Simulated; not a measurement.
Ta(CH2)Cl3 (CH2Cl3Ta), relaxed as a singlet with RKS r2SCAN-D4/def2-SVP, starting from the GFN2-xTB geometry. Force threshold 0.02 eV/Å.

In the def2 sets Ta takes a core potential; there is no spin–orbit coupling. The restricted singlet is unstable towards broken spin symmetry in Hartree–Fock (as tested in another run); at r2SCAN-D4/def2-SVP this wasn't settled.

Start:

```xyz
7

Ta    0.320   -0.495   -0.418
C    -0.777    0.794    0.665
H    -1.118    0.634    1.683
H    -1.124    1.767    0.328
Cl    0.106   -0.106   -2.590
Cl    0.085   -2.571    0.325
Cl    2.508   -0.022    0.006
```

Problem. Estimate the energy that the relaxation releases and the steps that it takes.

Solution. 7.4 kcal/mol, in 7 steps; 16 s on 4 threads of Arm Neoverse V1 on a shared host. No frequencies were taken in this run, so the end may be a saddle point.

Problem. Does the start keep its bonding and symmetry?

Solution. By distances, no bond broke or formed. The bond that changes most is Ta1–C2, from 2.01 to 1.91 Å (atoms count from 1). Point group Cs at the start, Cs at the end, both within 0.05 Å.

Problem. Predict the relaxed structure.

Solution. 
```csv
atom,x (Å),y (Å),z (Å)
Ta1,0.366,-0.479,-0.403
C2,-0.732,0.719,0.602
H3,-1.044,0.513,1.639
H4,-1.040,1.707,0.222
Cl5,-0.037,0.001,-2.608
Cl6,-0.058,-2.571,0.435
Cl7,2.544,0.111,0.114
```
Bond lengths: 3 × Cl–Ta 2.29 to 2.32 Å; 1 × C–Ta 1.91 Å; 2 × C–H 1.10 Å.
